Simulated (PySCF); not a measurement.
Ranking problems on computed properties.

All species are isolated and taken at one optimised geometry, non-relativistic unless stated. Electronic properties by PySCF.

The conformers computed, where there is a choice (atom-mapped SMILES and torsion angles):
- `[CH2:1]=[CH:2]/[C:3]([CH3:4])=[N:5]\[C@@H:6]([SiH3:7])[C:8]#[N:9]`: C1–C2–C3–C4 11°, C3–N5–C6–Si7 -86°
- `[CH3:1][S:2][SiH2:3][CH2:4][SiH2:5][C@@H:6]([CH3:7])[F:8]`: C1–S2–Si3–C4 -179°, S2–Si3–C4–Si5 164°, Si3–C4–Si5–C6 51°, C4–Si5–C6–C7 176°
- `[CH3:1][CH2:2][c:3]1[cH:4][cH:5][c:6]([SiH3:7])[n:8][n:9]1`: C1–C2–C3–C4 84°
- `[CH3:1][O:2][C@@H:3]1[CH2:4][C@@H:5]1[CH3:6]`: C1–O2–C3–C4 -82°
- `[F:1][C:2]([F:3])=[C:4]([F:5])[c:6]1[cH:7][c:8]2[o:9][cH:10][cH:11][c:12]2[s:13]1`: C2–C4–C6–C7 180°
- `[CH3:1][SiH2:2][CH2:3][Si@@H:4]([NH:5][SiH3:6])[SiH2:7][CH3:8]`: C1–Si2–C3–Si4 -166°, Si2–C3–Si4–N5 -53°, C3–Si4–N5–Si6 173°, C3–Si4–Si7–C8 100°
- `[CH3:1][S@:2](=[O:3])[c:4]1[cH:5][c:6]2[o:7][cH:8][cH:9][c:10]2[s:11]1`: C1–S2–C4–C5 113°

The conformers of `N#C[SiH2][C@@H]1CC=NCC1` and `OC1CCCC1` aren't listed.

Task: Rank by HOMO–LUMO gap, lowest first (PBE0/pcSseg-1 at GFN2-xTB geometries).
A. `C=C/C(C)=N\[C@@H]([SiH3])C#N`
B. `CS[SiH2]C[SiH2][C@@H](C)F`
C. `N#C[SiH2][C@@H]1CC=NCC1`
D. `CCc1ccc([SiH3])nn1`

Result: D (5.14 eV), A (5.72 eV), C (6.55 eV), B (6.92 eV).

Task: By how much do the two ends of that ranking differ?

Result: By 1.78 eV, between `CS[SiH2]C[SiH2][C@@H](C)F` and `CCc1ccc([SiH3])nn1`.

Task: Rank by dipole moment, highest first (PBE0/pcSseg-1 at GFN2-xTB geometries).
A. `CS[SiH2]C[SiH2][C@@H](C)F`
B. `CO[C@@H]1C[C@@H]1C`
C. `FC(F)=C(F)c1cc2occc2s1`
D. `C=C/C(C)=N\[C@@H]([SiH3])C#N`
E. `CCC1=NN=C([SiH3])C=C1`

Result: E (3.76 D), D (3.20 D), C (2.39 D), A (1.80 D), B (1.16 D).

Task: Rank by HOMO energy, highest first (PBE0/pcSseg-1 at GFN2-xTB geometries).
A. `C=C/C(C)=N\[C@@H]([SiH3])C#N`
B. `OC1CCCC1`
C. `C[S@](=O)c1cc2occc2s1`
D. `C[SiH2]C[Si@@H](N[SiH3])[SiH2]C`

Result: C (-6.40 eV), D (-6.94 eV), A (-7.36 eV), B (-7.56 eV).

Task: Rank by smallest rotational constant, lowest first (GFN2-xTB).
A. `CCc1ccc([SiH3])nn1`
B. `[C@@H]1(C[C@H]1OC)C`
C. `FC(F)=C(F)C1=CC2=C(C=CO2)S1`
D. `C[S@](=O)c1cc2occc2s1`
E. `C=C/C(C)=N\[C@@H]([SiH3])C#N`

Result: C (0.334 GHz), D (0.452 GHz), A (0.642 GHz), E (0.818 GHz), B (2.117 GHz).

Time and hardware: 9 timed runs behind this (PBE0/pcSseg-1 NMR shielding; inputs of 16 to 25 atoms) took 14 s to 2.3 min of wall time each (median 62 s), on one thread of various Arm Neoverse and Intel Xeon processors (where recorded). Some hosts were shared with other jobs.
